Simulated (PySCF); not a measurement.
Calculation: PBE-D3(BJ)/def2-TZVP // TPSS-D3(BJ)/def2-SVP run with PySCF 2.14.0. All species are isolated molecules in the gas phase. 

Reference species: [Cu(CO)(CH3)] (neutral, multiplicity 1).

```
Quantity                                   Value
----------------------------------------  ------
charge on the central atom (meta-Löwdin)  0.52 e
coordination number                            2
```

Changed species: [Cu(NH3)(H)] (L = NH3, X = H; the reference has L = CO, X = CH3).

Q: Give the shifts of the charge on the central atom (meta-Löwdin) and coordination number.

A: the charge on the central atom (meta-Löwdin) decreases by 0.38 e, to 0.14 e; the coordination number is nearly the same.
